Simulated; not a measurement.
Relaxations of different proposals for one formula. CH2Si. Multiplicity 1 throughout.

The numbers are results of frozen-core CCSD(T)/def2-TZVP, restricted, not measurements.

```tsv
	start	first stationary point	final structure	point group	ΔE (kcal/mol)
A	C=[Si]	minimum	same bonds	C2v	0.0
B	C#[SiH]	saddle of order 2 (C∞v; mode on H; against the end: C–Si 1.60 against 1.66 Å; sorted bond angles differing by up to 55°)	same bonds	Cs	35.2
C	[C]=[SiH2]	minimum	same bonds	C2v	86.6
```

A symmetric start tends to keep its symmetry and may stop on a saddle point; such points were followed down their imaginary modes. ΔE is the electronic energy of the final structure above the lowest one found. Bonds are judged by distance (1.2 times the sum of covalent radii, 1.32 for bridging hydrogen, 1.5 where pieces are held stiffly; atoms across a flat four-ring of two O, N, S or halogen bridges, and doubly bridged s-block atoms, are not joined). These are local relaxations, not a global search. Each isomer stands in the conformation that its start led to.
The log notes that the restricted HF determinant, a minimum among restricted ones, is lowered by spin polarisation, as is common in HF with low-lying triplets, stretched bonds or diradicals.
B, C: The multiplicity was held at 1; other spin states were not compared, and one may lie lower.
B: The T1 diagnostic is 0.059, a warning sign for a single-reference method.
C: The T1 diagnostic is 0.024, a warning sign for a single-reference method.
